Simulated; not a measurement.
Program: an electronic-structure code.

The input (input.yaml):

```yaml
crystal:
  lattice:
    - [8.591347, 0.0, 0.0]
    - [4.295674, 7.440325, 0.0]
    - [0.0, 0.0, 15.676537]
  atoms:
    - { symbol: Al, position: [0.1111111, 0.1111111, 0.0637896] }
    - { symbol: Al, position: [0.4444444, 0.1111111, 0.0637896] }
    - { symbol: Al, position: [0.7777778, 0.1111111, 0.0637896] }
    - { symbol: Al, position: [0.1111111, 0.4444444, 0.0637896] }
    - { symbol: Al, position: [0.4444444, 0.4444444, 0.0637896] }
    - { symbol: Al, position: [0.7777778, 0.4444444, 0.0637896] }
    - { symbol: Al, position: [0.1111111, 0.7777778, 0.0637896] }
    - { symbol: Al, position: [0.4444444, 0.7777778, 0.0637896] }
    - { symbol: Al, position: [0.7777778, 0.7777778, 0.0637896] }
    - { symbol: Al, position: [-0.11249395, 0.22014656, 0.21248996] }
    - { symbol: Al, position: [0.22356898, 0.21953007, 0.21336945] }
    - { symbol: Al, position: [0.55902408, 0.22011871, 0.21249666] }
    - { symbol: Al, position: [-0.11329243, 0.55642731, 0.21328331] }
    - { symbol: Al, position: [0.22351863, 0.55641324, 0.21328864] }
    - { symbol: Al, position: [0.55686553, 0.55295888, 0.21279608] }
    - { symbol: Al, position: [-0.11245772, 0.89154626, 0.21243887] }
    - { symbol: Al, position: [0.22032575, 0.88947155, 0.2128424] }
    - { symbol: Al, position: [0.55688908, 0.88947293, 0.21284271] }
    - { symbol: Al, position: [0.0025387, -0.00185349, 0.36506696] }
    - { symbol: Al, position: [0.33676829, -0.00683978, 0.36198141] }
    - { symbol: Al, position: [0.66598365, -0.0018604, 0.36506684] }
    - { symbol: Al, position: [-0.00928102, 0.32300194, 0.36294945] }
    - { symbol: Al, position: [0.3529572, 0.32298106, 0.36295389] }
    - { symbol: Al, position: [0.66598566, 0.33470415, 0.36525211] }
    - { symbol: Al, position: [-0.00925508, 0.68514812, 0.36296295] }
    - { symbol: Al, position: [0.33671763, 0.6689216, 0.36205715] }
    - { symbol: Al, position: [0.66104169, 0.66892891, 0.36205434] }
    - { symbol: "N", position: [0.11151838, 0.44363342, 0.42231205] }
    - { symbol: O, position: [0.11160423, 0.44347521, 0.50541865] }
basis:
  ecutwfc: 420.0
kpoints:
  mp_grid: { grid: [2, 2, 1] }
hamiltonian:
  xc: pbe
scf:
  occupations: { method: fermi_dirac, width: 0.1 }
  lower_state_search: "off"
  max_iter: 53
neb:
  images: 5
  f_tol: 0.05
  initial_path: idpp
  max_iterations: 8
  optimiser: lbfgs
  constraints: [{ sites: [0, 1, 2, 3, 4, 5, 6, 7, 8] }]
  final_atoms:
    - { symbol: Al, position_ang: [0.1111111, 0.1111111, 0.0637896] }
    - { symbol: Al, position_ang: [0.4444444, 0.1111111, 0.0637896] }
    - { symbol: Al, position_ang: [0.7777778, 0.1111111, 0.0637896] }
    - { symbol: Al, position_ang: [0.1111111, 0.4444444, 0.0637896] }
    - { symbol: Al, position_ang: [0.4444444, 0.4444444, 0.0637896] }
    - { symbol: Al, position_ang: [0.7777778, 0.4444444, 0.0637896] }
    - { symbol: Al, position_ang: [0.1111111, 0.7777778, 0.0637896] }
    - { symbol: Al, position_ang: [0.4444444, 0.7777778, 0.0637896] }
    - { symbol: Al, position_ang: [0.7777778, 0.7777778, 0.0637896] }
    - { symbol: Al, position_ang: [-0.10764257, 0.22011871, 0.21249666] }
    - { symbol: Al, position_ang: [0.2208394, 0.22014656, 0.21248996] }
    - { symbol: Al, position_ang: [0.55690233, 0.21953007, 0.21336945] }
    - { symbol: Al, position_ang: [-0.10980112, 0.55295888, 0.21279608] }
    - { symbol: Al, position_ang: [0.22004092, 0.55642731, 0.21328331] }
    - { symbol: Al, position_ang: [0.55685198, 0.55641324, 0.21328864] }
    - { symbol: Al, position_ang: [-0.10977757, 0.88947293, 0.21284271] }
    - { symbol: Al, position_ang: [0.22087563, 0.89154626, 0.21243887] }
    - { symbol: Al, position_ang: [0.5536591, 0.88947155, 0.2128424] }
    - { symbol: Al, position_ang: [-0.000683, -0.0018604, 0.36506684] }
    - { symbol: Al, position_ang: [0.33587205, -0.00185349, 0.36506696] }
    - { symbol: Al, position_ang: [0.67010164, -0.00683978, 0.36198141] }
    - { symbol: Al, position_ang: [-0.00068099, 0.33470415, 0.36525211] }
    - { symbol: Al, position_ang: [0.32405233, 0.32300194, 0.36294945] }
    - { symbol: Al, position_ang: [0.68629055, 0.32298106, 0.36295389] }
    - { symbol: Al, position_ang: [-0.00562496, 0.66892891, 0.36205434] }
    - { symbol: Al, position_ang: [0.32407827, 0.68514812, 0.36296295] }
    - { symbol: Al, position_ang: [0.67005098, 0.6689216, 0.36205715] }
    - { symbol: "N", position_ang: [0.44485173, 0.44363342, 0.42231205] }
    - { symbol: O, position_ang: [0.44493758, 0.44347521, 0.50541865] }
  order_check: true
```

Run as:

```bash
$ dft run input.yaml --threads 2 --pin off --max-ram 5120MiB --backend cpu --events-out ev --progress --plain --runs-dir out
```

Does this input run?

The input was rejected before any iteration.

```
Error: 29 input errors — fix all and re-run
  1. invalid value for `neb.final_atoms`: atom 0 takes position alone, and under basis.gaussian position_ang alone
  2. invalid value for `neb.final_atoms`: atom 1 takes position alone, and under basis.gaussian position_ang alone
  3. invalid value for `neb.final_atoms`: atom 2 takes position alone, and under basis.gaussian position_ang alone
  4. invalid value for `neb.final_atoms`: atom 3 takes position alone, and under basis.gaussian position_ang alone
  5. invalid value for `neb.final_atoms`: atom 4 takes position alone, and under basis.gaussian position_ang alone
  6. invalid value for `neb.final_atoms`: atom 5 takes position alone, and under basis.gaussian position_ang alone
  7. invalid value for `neb.final_atoms`: atom 6 takes position alone, and under basis.gaussian position_ang alone
[...]
 27. invalid value for `neb.final_atoms`: atom 26 takes position alone, and under basis.gaussian position_ang alone
 28. invalid value for `neb.final_atoms`: atom 27 takes position alone, and under basis.gaussian position_ang alone
 29. invalid value for `neb.final_atoms`: atom 28 takes position alone, and under basis.gaussian position_ang alone
```

Run time: the PBE path search behind this (29 atoms in its input) lasted 0.03 s of wall time on 2 threads of Arm Neoverse N1. The host was shared, so the time is rough. The program was a development build.
